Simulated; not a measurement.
Calculated with an electronic-structure code (gas phase, PBE0-D4/def2-TZVP geometries, no zero-point term in ΔE). CBS: MP2 limit from def2 TZ/QZ plus the TZ coupled-cluster correction, frozen cores. This one scheme is used for every species. DFT in def2-TZVPP. Each species was taken in one conformer, which may not be the lowest.

`N[Si]1(F)CS1` + H–F → `F[Si]1(F)CS1` + NH₃  (ligand exchange at the Si–N bond)

```tsv
level	ΔE (kJ/mol)	difference from CCSD(T)/CBS
PBE-D4	-63.3	0.3
r2SCAN-D4	-69.7	-6.1
PBE0-D4	-60.7	2.9
ωB97M-V	-66.4	-2.8
B2PLYP	-70.1	-6.5
r2SCAN	-70.7	-7.1
PBE0	-64.0	-0.4
HF/def2-TZVPP	-75.2	-11.6
MP2/def2-TZVPP	-62.0	1.6
SCS-MP2/def2-TZVPP	-66.7	-3.1
CCSD(T)/def2-TZVPP	-65.9	-2.3
MP2/def2-QZVPP	-61.1	2.5
SCS-MP2/def2-QZVPP	-65.7	-2.1
HF/CBS(def2)	-76.7	-13.1
MP2/CBS(def2)	-59.7	3.9
CCSD/CBS(def2)	-64.7	-1.1
CCSD(T)/CBS	-63.6	0
```

Largest T1 diagnostic among the species: 0.012.

The D4 term adds +5.9 kJ/mol with B3LYP and +3.2 kJ/mol with PBE0; it sums over pairs of atoms, weighted by their polarisabilities, and B3LYP, whose exchange is more repulsive, gets the larger term. In def2-TZVPP, CCSD(T) changes the Hartree–Fock value by +9.2 kJ/mol (the triples alone add +1.1 kJ/mol) and MP2 changes it by +13.2 kJ/mol.

B3LYP here is the variant with VWN-RPA as its local correlation; programs differ in this.

CCSD(T)/CBS has its own doubt, a few kJ/mol and more with outer-core shells, so smaller differences from it don't rank the levels.

Wall times of runs on species here (2 to 9 atoms): B97M-V/def2-TZVPP single point (3 runs), 0.45 to 5.5 s each on 2 threads; CCSD(T)/def2-TZVPP single point (4 runs), 0.25 to 86 s each on 2 to 4 threads. They ran on various AMD EPYC and Intel Xeon processors (where recorded). Some hosts were shared with other jobs. The program was a development build.
